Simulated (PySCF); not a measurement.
Bonds: Si1-C2, Si1-C7, Si1-C12, Si1-N17, C2-C3, C7-C8, C12-C13, N17-C18, N17-C19, C19-C20. C2 carries H4; C3 carries H5, H6; C7 carries H9; C8 carries H10, H11; C12 carries H14; C13 carries H15, H16; C18 carries H21, H22, H23; C19 carries H24, H25; C20 carries H26, H27, H28.

Level of theory: B3LYP/pcSseg-1 with gauge-including orbitals, geometry from PBE0-D3(BJ)/def2-SVP, in PySCF 2.14 (no solvent, relativity neglected, equivalent nuclei averaged, one conformer).

References, each an isolated molecule treated in the same way: TMS for 13C, 1H, 29Si; 15N vs NH3.

```csv
atoms,nucleus,count,δ (ppm)
H21/H22/H23,1H,3,?
C2/C7/C12,13C,3,?
H5/H6/H10/H11/H15/H16,1H,6,6.14
H26/H27/H28,1H,3,1.02
C20,13C,1,15.1
C3/C8/C13,13C,3,145.2
C18,13C,1,?
Si1,29Si,1,?
H24/H25,1H,2,2.86
N17,15N,1,40.7
H4/H9/H14,1H,3,6.35
C19,13C,1,49.3
```

Q: Complete the table.

A: 
- C2/C7/C12: 144.7 ppm, carbon bonded to C, Si, H
- C18: 36.0 ppm, carbon bonded to N, 3 H
- H21/H22/H23: 2.62 ppm, hydrogen on a carbon bonded to N
- Si1: -17.6 ppm, silicon bonded to 3 C, N

Shifts are as computed. Against solution values, carbons near 30 ppm lie about +2 ppm off and those near 130 ppm about +6 ppm. Of 1211 compounds with measured shifts, 218 miss one by over three times the rms of a fit or turn the order of signals round; such compounds aren't used in these exercises. Experimental scales use liquid or dissolved standards, which lie at an offset from isolated NH3 (liquid NH3: subtract about 20 ppm).

Time and hardware: the B3LYP/pcSseg-1 NMR shielding run behind this (28 atoms in its input) took 24 s of wall time on 2 threads of AMD EPYC 9R45, with a peak memory of 2.2 GiB. The host was shared, so the time is rough.
